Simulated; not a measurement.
Reactions of `CC[SiH2]F`.

Gas-phase electronic energies from the program, PBE0-D4/def2-TZVP geometries. CCSD(T)/CBS adds triple-zeta CCSD(T) − MP2 to the extrapolated MP2 energy (def2 sets, frozen cores). This one scheme is used for every species. For Ge, Mg, Se outer-core shells are correlated without core-valence functions, which leaves a few kJ/mol of doubt a bond. Scalar relativity is left out up to krypton. Each species was taken in one conformer, which may not be the lowest.

Question: Order these by ΔE at CCSD(T)/CBS, lowest first. (An estimate is asked.)
A. `CC[SiH2]F` + `S[SiH2]Cl` → `CCS[SiH2]Cl` + `F[SiH3]`
B. `CC[SiH2]F` + `[SiH3][C]1=[CH][GeH2]1` → `CC[SiH2][SiH3]` + `F[C]1=[CH][GeH2]1`
C. `CC[SiH2]F` + `Cl[SiH2][NH][GeH3]` → `CC[N]([GeH3])[SiH2]Cl` + `F[SiH3]`
D. `CC[SiH2]F` + `[OH][GeH3]` → `F[SiH2][O][GeH3]` + `CC`
E. `CC[SiH2]F` + `[MgH][O][SiH3]` → `[CH3][Mg][O][SiH3]` + `C[SiH2]F`
F. `CC[SiH2]F` + `CC(F)(F)Cl` → `CC[SiH2]C` + `FC(F)(F)Cl`
G. `CC[SiH2]F` + `S[SiH2][SeH]` → `C[Se][SiH2]S` + `C[SiH2]F`

Answer: D (-133.7 kJ/mol), E (-48.7 kJ/mol), G (-13.1 kJ/mol), A (+44.1 kJ/mol), C (+68.0 kJ/mol), F (+172.0 kJ/mol), B (+247.5 kJ/mol).

Largest T1 diagnostic: 0.014, for `F[C]1=[CH][GeH2]1`.

Wall times of runs on species here: PBE0-D4/def2-TZVP vibrational analysis (17 runs), 7.5 s to 3.1 min each. They ran on 2 to 4 threads of various AMD EPYC, Arm Neoverse and Intel Xeon processors (where recorded), plus one NVIDIA H100 GPU for 2 of the runs. Some shared hosts and GPUs; development build.
